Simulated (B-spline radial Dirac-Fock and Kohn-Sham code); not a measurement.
**Core and valence levels of Bh⁹²⁺**

System: Bh⁹²⁺ in the configuration [Ne] 3s2 3p3 (predicted ground configuration); nuclear rms radius 5.9733 fm (A = 270).

Input of the calculation (task.json; shells as n, l, electrons):

```json
{"items": [{
  "Z": 107,
  "q": 92,
  "cfg": [[1, 0, 2], [2, 0, 2], [2, 1, 6], [3, 0, 2], [3, 1, 3]],
  "A": 270,
  "rrms": 5.9733,
  "do": ["binding"]
}]}
```

Command: `python xray_run.py task.json out`

Method: Dirac-Fock energy differences between relaxed states, corrected for Breit and QED terms. Computed with a radial atomic solver. The model has no electron correlation. Energies are counted from the vacuum level. Subshells whose hole state is unreliable or did not converge are left out.

All terms are in eV, carry their sign (relaxation lowers the binding energy) and add up to the binding energy; ⟨r⟩ is the mean radius of the orbital in the initial state.

```
subshell  −ε (Koopmans)  relaxation    Breit  self-energy  vacuum polarisation  binding energy  ⟨r⟩ (bohr)
      1s       180017.4      -43.98  -811.83      -657.28               210.65        178714.9       0.011
      2s        43398.1       -8.09  -107.14      -123.78                39.43         43198.5       0.044
   2p3/2        33901.4       -7.12   -76.16       -12.59                -0.85         33804.7       0.046
      3s        17209.6       -0.86   -27.25       -32.61                10.65         17159.5       0.109
      3p        15318.6       -0.84   -27.01        -5.65                 0.73         15285.8       0.119
```

For the deepest level, K (1s), the Breit terms make up -0.454 % of the binding energy, QED -0.250 % and orbital relaxation -0.025 %.

Going to the tabulated ground configuration of the next ion removes an electron from M2,3 (3p), computed at 15285.8 eV. NIST lists 14500 ± 400 eV as the ionisation energy of this species (theoretical), -785.80 eV from the computed value. Where a p, d or f shell is open in either ion the computed value averages over both j values and all terms, while the table refers to the lowest levels; that difference holds spin-orbit splitting (largest in heavy or highly charged ions), term energies where several electrons share open shells, and correlation, and it can reach 10 % or more.
